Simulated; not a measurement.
Species: Cd IV. Configuration: [Ar] 3d10 4s2 4p4 4d9 4f2 (not the ground configuration). All-electron calculation, non-relativistic Kohn-Sham, RPBE, spin-polarised, spherical densities, point nucleus; open shells are filled with parallel spins first (spin-orbit coupling, left out, can overturn this in heavy ions); relativity is left out, which matters for an element this heavy. Program: a radial shooting solver on a logarithmic mesh with Libxc functionals.

Radial electron density D(r) = 4 pi r^2 rho(r):

```
   r/bohr * D(r) (the largest magnitude, 74.9, reaches the edge; | marks zero)
 0.001875 | *
 0.002501 |   *
 0.003362 |     *
 0.004485 |        *
 0.006029 |              *
 0.008042 |                    *
  0.01081 |                             *
  0.01442 |                                     *
  0.01939 |                                          *
  0.02586 |                                           *
  0.03477 |                                       *
  0.04637 |                                     *
  0.06234 |                                           *
  0.08315 |                                                     *
   0.1118 |                                                      *
   0.1491 |                                           *
   0.2005 |                                       *
   0.2674 |                                            *
   0.3595 |                                      *
   0.4794 |                   *
   0.6395 |            *
   0.8597 |             *
    1.147 |         *
    1.542 |   *
    2.056 |*
    2.765 |*
    3.687 *
    4.957 *
    6.612 *
     8.89 *
```

D(r) has 4 maxima, at r = 0.0229, 0.0984, 0.283, 0.846 bohr, and minima at 0.0442, 0.188, 0.634 bohr, inside which lie 2.03, 11.31, 29.10 electrons.

Run time: the run behind this took 0.25 s of wall time on one thread (processor not recorded).
